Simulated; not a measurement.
Reactions of BFH7NSi2, SMILES `N[SiH]([SiH3])BF`.

Computed with an electronic-structure code on PBE0-D4/def2-TZVP structures; ΔE is electronic, products minus reactants. CCSD(T)/CBS adds triple-zeta CCSD(T) − MP2 to the extrapolated MP2 energy (def2 sets, frozen cores). This one scheme is used for every species. For Ga outer-core shells are correlated without core-valence functions, which leaves a few kJ/mol of doubt a bond. Scalar relativity is left out up to krypton. Each species was taken in one conformer, which may not be the lowest.

**Question.** Order these by ΔE at CCSD(T)/CBS, lowest first. (Estimate.)
A. `N[SiH]([SiH3])BF` + `[F][GaH2]` → `F[BH][GaH][F]` + `N[SiH2][SiH3]`
B. `N[SiH]([SiH3])BF` + `O[SiH3]` → `FBO[SiH3]` + `N[SiH2][SiH3]`
C. `N[SiH]([SiH3])BF` + `BO` → `BO[SiH](N)[SiH3]` + `BF`
D. `N[SiH]([SiH3])BF` + CH₄ → `C[SiH](N)BF` + SiH₄
E. `N[SiH]([SiH3])BF` + `N=CO` → `O/C=N/BF` + `N[SiH2][SiH3]`
F. `N[SiH]([SiH3])BF` → `B[SiH2]N[SiH2]F`

**Answer.** B (-1.84 eV), C (-1.33 eV), E (-1.19 eV), F (-0.70 eV), A (-0.02 eV), D (+0.08 eV).

Largest T1 diagnostic: 0.015, for `F[BH][GaH][F]`.

Wall-clock times of runs on species here (4 to 13 atoms): PBE0-D4/def2-TZVP vibrational analysis (11 runs), 1.7 s to 2.9 min each; PBE0-D4/def2-TZVP relaxation (15 runs), 0.85 to 66 s each. They ran on 2 to 4 threads of various AMD EPYC and Arm Neoverse processors (where recorded). Some hosts were shared, so the times are rough. The program was a development build.
